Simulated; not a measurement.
C₁₀H₁₀F₄GeN₂⁻, that is trans-Ge(py)2F4 with one electron more. Total charge -1; doublet. Geometry PBE-D4/def2-SVP, that of the neutral singlet; atoms count from 1.

```xyz
27

Ge    0.0051    0.0060   -0.0016
N    -1.0277    0.4177   -1.7302
C    -1.0954   -0.5177   -2.6951
C    -1.7942   -0.2752   -3.8817
C    -2.4277    0.9656   -4.0515
C    -2.3428    1.9257   -3.0314
C    -1.6266    1.6142   -1.8714
H    -0.5710   -1.4591   -2.4753
H    -1.8383   -1.0520   -4.6584
H    -2.9856    1.1835   -4.9753
H    -2.8256    2.9086   -3.1281
H    -1.5074    2.3033   -1.0226
N     1.0344   -0.4096    1.7281
C     0.3847   -0.9806    2.7588
C     1.0527   -1.2815    3.9498
C     2.4186   -0.9764    4.0543
C     3.0747   -0.3804    2.9663
C     2.3435   -0.1085    1.8057
H    -0.6824   -1.1839    2.5875
H     0.5047   -1.7480    4.7809
H     2.9698   -1.2028    4.9801
H     4.1436   -0.1272    3.0105
H     2.7739    0.3556    0.9063
F     1.3634   -0.6755   -0.9733
F    -1.3536    0.6867    0.9706
F    -0.7640   -1.6249    0.0667
F     0.7734    1.6365   -0.0699
```

Single mean-field runs in def2-TZVP are fitted with def2-universal-jkfit. The highest occupied level of the charge -1 doublet lies above zero (up to 0.84 eV). Energy differences disagree on whether the electron is bound (positive means bound): 0.52 eV (vertical, to the charge 0 singlet, at PBE0-D4/def2-TZVP), but -0.05 eV at LC-ωPBE (ω = 0.30 bohr⁻¹)/def2-SVP.

Q: Estimate the Mulliken populations from the PBE0/def2-TZVP orbitals of the program.

A: 
```
atom  charge (e)  spin (α − β)
 Ge1        1.24          0.00
  N2       -0.15          0.14
  C3       -0.07          0.09
  C4       -0.10         -0.03
  C5       -0.19          0.26
  C6       -0.10         -0.03
  C7       -0.07          0.09
  H8        0.14         -0.01
  H9        0.09          0.00
 H10        0.09         -0.02
 H11        0.09          0.00
 H12        0.14         -0.01
 N13       -0.15          0.14
 C14       -0.07          0.09
 C15       -0.10         -0.03
 C16       -0.19          0.26
 C17       -0.10         -0.03
 C18       -0.07          0.09
 H19        0.14         -0.01
 H20        0.09          0.00
 H21        0.09         -0.02
 H22        0.09          0.00
 H23        0.14         -0.01
 F24       -0.48          0.00
 F25       -0.49          0.00
 F26       -0.49          0.00
 F27       -0.49          0.00
```
Mulliken values and Mayer orders depend strongly on the basis.

Q: Where does the spin sit?

A: Summed by element: Ge 0.00, N 0.28, C 0.79, H -0.07, F 0.00, of 1 unpaired in all. Largest on single atoms: C16 0.26, C5 0.26, N2 0.14.

Q: And the Mayer bond orders between bonded heavy atoms (over 0.3)?

A: Ge1–N2 0.64 (2.06 Å); Ge1–N13 0.64 (2.06 Å); Ge1–F24 0.76 (1.80 Å); Ge1–F25 0.76 (1.80 Å); Ge1–F26 0.76 (1.80 Å); Ge1–F27 0.76 (1.80 Å); N2–C3 1.25 (1.35 Å); N2–C7 1.25 (1.35 Å); C3–C4 1.48 (1.40 Å); C4–C5 1.33 (1.40 Å); C5–C6 1.33 (1.40 Å); C6–C7 1.48 (1.40 Å); N13–C14 1.25 (1.35 Å); N13–C18 1.25 (1.35 Å); C14–C15 1.48 (1.40 Å); C15–C16 1.33 (1.40 Å); C16–C17 1.33 (1.40 Å); C17–C18 1.48 (1.40 Å).
